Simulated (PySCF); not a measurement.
## From a computed spectrum to the compound

A species of 5 atoms with charge 1 has these harmonic modes (PBE0, small Gaussian bases with core potentials, PySCF 2.14.0):

| cm⁻¹ | km/mol | symmetry |
| --- | --- | --- |
| 142 | 7.7 | b1 |
| 386 | 0.7 | b2 |
| 402 | 27.6 | a1 |
| 637 | 6.7 | b2 |
| 794 | 32.0 | b1 |
| 833 | 98.7 | a1 |
| 936 | 128.4 | a1 |
| 1012 | 248.0 | b2 |
| 2023 | 557.4 | a1 |

Question: Which species is it, and in which structure?

Answer: [Yb(CO3)]+ (singlet in the valence; each metal's 4f electrons, 13 of them, lie in its core potential, out of spins and levels):
```xyz
5

Yb    0.0000    0.0000   -0.5972
O     1.1009    0.0000    1.0280
O    -1.1009    0.0000    1.0280
C     0.0000    0.0000    1.8658
O     0.0000    0.0000    3.0380
```
Ideal gas at 298.15 K and 1 bar: S = 312.2 J/(mol K), Cp = 66.4 J/(mol K), H − H(0 K) = 14.3 kJ/mol (rigid rotor, harmonic modes, spin degeneracy alone, that of the 4f electrons in the core included). An lcecp potential fixes the number of 4f electrons, so in runs with it no electron can move into or out of that shell.
 The answer isn't unique; the calculation gave this one.
